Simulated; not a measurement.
Calculated with an electronic-structure code (gas phase, PBE0-D4/def2-TZVP geometries, no zero-point term in ΔE). CCSD(T)/CBS is the MP2 limit (def2-TZVPP, def2-QZVPP) plus CCSD(T) − MP2 in def2-TZVPP, frozen cores. Functionals use def2-TZVPP. Each species was taken in one conformer, which may not be the lowest.

Reaction (redistribution): `[CH3][Al]([OH])[CH2]F` + `O[SiH2][SiH2]O[SiH3]` → `[CH3][Al]([OH])[SiH2]O` + `FC[SiH2]O[SiH3]`

```json
{"level": "PBE-D4", "ΔE (kcal/mol)": "-2.0"}
{"level": "ωB97M-V", "ΔE (kcal/mol)": "-2.1"}
{"level": "PBE0", "ΔE (kcal/mol)": "-2.8"}
{"level": "CCSD/CBS(def2)", "ΔE (kcal/mol)": "-2.7"}
```

Task: What does CCSD(T)/CBS give? (Best estimate.)

Result: Computed: -2.6 kcal/mol. The listed levels differ from it by 0.6, 0.5, -0.2, -0.1 kcal/mol.

Largest T1 diagnostic among the species: 0.012.

The D4 term adds +0.8 kcal/mol with B3LYP and +0.5 kcal/mol with PBE0; it sums over pairs of atoms, weighted by their polarisabilities, and B3LYP, whose exchange is more repulsive, gets the larger term. In def2-TZVPP, CCSD(T) changes the Hartree–Fock value by +1.0 kcal/mol (the triples alone add +0.1 kcal/mol) and MP2 changes it by +1.3 kcal/mol.

B3LYP here is the variant with VWN-RPA as its local correlation; programs differ in this.

CCSD(T)/CBS has its own doubt, a few kJ/mol and more with outer-core shells, so smaller differences from it don't rank the levels.

Wall times of runs on species here (11 to 13 atoms): PBE-D4/def2-TZVPP single point (4 runs), 2.3 to 3.8 s each; wB97M-V/def2-TZVPP single point (4 runs), 9.5 to 17 s each; PBE0-D4/def2-TZVP relaxation (4 runs), 58 s to 3.7 min each; PBE0-D4/def2-TZVP vibrational analysis, 4 min. They ran on 4 threads of various Arm Neoverse and Intel Xeon processors. The hosts were shared, and the program was a development build.
